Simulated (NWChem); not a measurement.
```json
[
 {"": "A", "SMILES": "[Mg]([CH3])[NH2]", "formula": "CH5MgN", "geometry optimised at": "PBE0/def2-SVP"},
 {"": "B", "SMILES": "[CH3][Zn][NH2]", "formula": "CH5NZn", "geometry optimised at": "PBE0/def2-SVP"},
 {"": "C", "SMILES": "[NH2][Cd][CH3]", "formula": "CH5CdN", "geometry optimised at": "PBE0/def2-SVP"},
 {"": "D", "SMILES": "[Cl][In]([F])[NH2]", "formula": "InNH2ClF", "geometry optimised at": "PBE0/def2-SVP"}
]
```

Task: Rank by lowest singlet excitation energy, lowest first, as NWChem gives it at PBE/def2-SVPD, TDA; def2 core potentials past Kr. Flexible species stand in one conformer each, which need not be the lowest.

Result: A (3.69 eV), D (4.01 eV), C (4.46 eV), B (4.74 eV)
